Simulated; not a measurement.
```yaml
crystal:
  periodic: [false, false, false]
  atoms:
    - {symbol: C, position_ang: [3.122321, 1.216589, 0.437313]}
    - {symbol: C, position_ang: [2.284966, -0.055661, 0.358787]}
    - {symbol: N, position_ang: [0.960521, 0.099706, 0.980888]}
    - {symbol: C, position_ang: [0.630838, -0.128631, 2.306982]}
    - {symbol: C, position_ang: [-0.717154, 0.112811, 2.431083]}
    - {symbol: N, position_ang: [-1.175726, 0.496246, 1.182212]}
    - {symbol: C, position_ang: [-2.570305, 0.698307, 0.792324]}
    - {symbol: C, position_ang: [-0.145851, 0.479836, 0.320514]}
    - {symbol: H, position_ang: [4.104718, 1.043095, -0.043894]}
    - {symbol: H, position_ang: [3.305314, 1.528876, 1.485735]}
    - {symbol: H, position_ang: [2.628546, 2.053663, -0.096112]}
    - {symbol: H, position_ang: [2.091778, -0.369043, -0.686552]}
    - {symbol: H, position_ang: [2.780185, -0.902576, 0.874386]}
    - {symbol: H, position_ang: [1.371853, -0.452873, 3.043325]}
    - {symbol: H, position_ang: [-1.383211, 0.029460, 3.294705]}
    - {symbol: H, position_ang: [-3.110264, -0.263239, 0.885638]}
    - {symbol: H, position_ang: [-2.588513, 0.995127, -0.271915]}
    - {symbol: H, position_ang: [-3.032110, 1.473088, 1.433849]}
    - {symbol: H, position_ang: [-0.226457, 0.688032, -0.755452]}
    - {symbol: F, position_ang: [-0.868484, -0.782197, -4.447394]}
    - {symbol: Sb, position_ang: [-1.210427, -1.296401, -2.619704]}
    - {symbol: F, position_ang: [-3.087946, -1.601483, -2.953453]}
    - {symbol: F, position_ang: [-1.605034, 0.602329, -2.163631]}
    - {symbol: F, position_ang: [-0.719929, -3.135494, -2.936223]}
    - {symbol: F, position_ang: [-1.495170, -1.683675, -0.710951]}
    - {symbol: F, position_ang: [0.655530, -0.845911, -2.142449]}
basis:
  gaussian: {orbitals: def2-TZVP}
magnetization: {spin_polarized: true, initial_magnetization: 2}
hamiltonian: {xc: pbe0, dispersion: d4}
scf: {omitted_lower_state_checks: [starts]}
output: {orbitals: {seedname: orbitals}}
```

```sh
$ dft run in.yaml --threads 4 --pin off --events-out ev --progress --plain --max-ram 6963MiB
```

Task: Does this run fit into the memory that it is given?

Result: No. It has 550 basis functions, and the program plans for 10 GiB where 7 GiB are given.

Cost: the PBE0-D4/def2-TZVP single point behind this (26 atoms in its input) lasted 15 s of wall time on 4 threads of Arm Neoverse V2. The host was shared, so the time is rough. The program was a development build.
